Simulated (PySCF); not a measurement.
**Correlation energy of Ni⁺ (nickel, charge +1)**

[Ar] 3d8 4p1, one real determinant (an excited configuration). Computed with PySCF 2.14 in aug-cc-pVTZ, with the non-relativistic Hamiltonian (point nucleus). Frozen: [Ar]; 9 electrons correlated.

| level | correlation energy (mhartree) |
| --- | --- |
| CCSD | -268.66 |
| (T) | -7.73 |
| CCSD(T) | -276.39 |

Diagnostics: T1 = 0.014, D1 = 0.0440, largest double amplitude 0.025.

The real determinant used has ⟨L²⟩ near 14 against 20 for a pure G term, so it mixes terms.

Cost of the coupled-cluster step: about 50 core-seconds, for 9 correlated electrons.

The reference is one real determinant that mixes LS terms of this configuration.
